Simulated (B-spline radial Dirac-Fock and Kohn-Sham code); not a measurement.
# Hs⁸²⁺: scattering cross sections and density moments

System: the Hs⁸²⁺ ion, configuration [Ar] 3d8 (predicted ground configuration).

Method: Dirac-Fock densities. Computed with an atomic code on a B-spline grid.

* Sum of ⟨r⟩: 2.146 bohr
* Sum of ⟨r²⟩: 0.2510 bohr²
* Sum of ⟨1/r⟩: 830.92 per bohr
* Langevin diamagnetic susceptibility: -0.199 × 10⁻⁶ cm³/mol
* Lamb shielding (α²/3)Σ⟨1/r⟩: 14750 ppm

Coherent scattering is the Thomson cross section weighted by f₀², without anomalous dispersion; incoherent scattering is Klein-Nishina weighted by S. The Lamb formula is the non-relativistic shielding expression. Electron correlation is left out. A dash stands where the photon energy is too low for the impulse approximation behind that column.

```csv
hν (keV),coherent (b),incoherent (b),incoherent per electron (b)
1,449.5,–,–
5,444.6,–,–
8.0478,436.6,–,–
10,429.7,–,–
30,312.6,–,–
50,199.6,–,–
500,6.039,6.669,0.257
1000,1.702,5.209,0.200
```
